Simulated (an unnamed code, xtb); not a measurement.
**Two isomers of C5H5BN2**

We compare I, `Bn1cncc1C#C`, a singlet, with II, `Bn1cnc(C#C)c1`, a singlet. Both are isolated molecules in the gas phase, relaxed with PBE0-D3(BJ)/def2-SVP; the shapes shown needn't be the lowest conformers.

I (Å):

```xyz
13

C     0.1145    1.0110    1.0348
C     1.1180   -0.8614    1.1556
C     0.5735   -0.8268   -0.1055
C     0.6144   -1.7695   -1.1565
C     0.6586   -2.5893   -2.0502
B    -0.8279    0.9584   -1.2844
N    -0.0917    0.4067   -0.1947
N     0.8215    0.2886    1.8468
H    -1.3143    2.0475   -1.1221
H    -0.9293    0.3247   -2.2987
H    -0.2992    1.9977    1.2464
H     1.7093   -1.6639    1.5933
H     0.6984   -3.3159   -2.8407
```

II (Å):

```tsv
atom	x (Å)	y (Å)	z (Å)
C	1.4969	0.5587	-0.4017
C	0.4465	-1.2641	-0.0302
C	0.2548	-2.6294	0.3159
C	0.0798	-3.7927	0.6095
C	-0.5120	-0.3505	-0.3855
B	-0.3893	2.0963	-1.0304
N	0.1537	0.8408	-0.6308
N	1.7046	-0.6653	-0.0485
H	0.3748	3.0123	-1.1898
H	-1.5785	2.1850	-1.1895
H	2.2579	1.3304	-0.5230
H	-0.0681	-4.8243	0.8706
H	-1.5901	-0.4399	-0.4841
```

Which of the two would you expect CCSD(T)/def2-SVP + ΔMP2/def2-TZVPP electronic energies to favour?

Too close to call at this level: CCSD(T)/def2-SVP + ΔMP2/def2-TZVPP gives E(II) − E(I) = +0.35 kcal/mol.

The same difference at several levels:

```csv
level,geometry,E(II) − E(I) (kcal/mol),departure from the last row (kcal/mol),"job, with rough time for the two"
GFN2-xTB,GFN2-xTB,+1.30,+0.95,optimisation
HF/STO-3G,GFN2-xTB,−0.27,−0.61,"single point, 0.48 s"
r2SCAN-D4/def2-SVP,GFN2-xTB,+1.23,+0.88,"single point, 4.6 s"
PBE0-D3(BJ)/def2-SVP,PBE0-D3(BJ)/def2-SVP,+1.04,+0.69,"optimisation, 55 s"
HF/def2-SVP,PBE0-D3(BJ)/def2-SVP,−0.23,−0.58,part of the CCSD(T) run
MP2/def2-SVP,PBE0-D3(BJ)/def2-SVP,+0.40,+0.06,part of the CCSD(T) run
CCSD(T)/def2-SVP,PBE0-D3(BJ)/def2-SVP,+0.22,−0.13,single point
CCSD(T)/def2-SVP + ΔMP2/def2-TZVPP,PBE0-D3(BJ)/def2-SVP,+0.35,,"single point, 64 s"
```

As drawn, both hold the same kinds of bond in the same numbers.

The largest departure from CCSD(T)/def2-SVP + ΔMP2/def2-TZVPP is that of GFN2-xTB, 0.95 kcal/mol. The last row adds to CCSD(T) the change of the MP2 difference between the two basis sets, here +0.13 kcal/mol.

With thermal terms from frequencies at re-optimised GFN2-xTB minima (ideal gas, soft modes damped towards free rotors, one conformer each, 298.15 K, 1 atm): the zero-point term adds −0.04 kcal/mol; ΔH is +0.32 and ΔG +0.28 kcal/mol.

The correlated steps freeze 8 core orbitals. Run with the unnamed code, xtb 6.7.1; the last row on 2 threads of Intel(R) Xeon(R) 6975P-C (Granite Rapids) on a shared host.
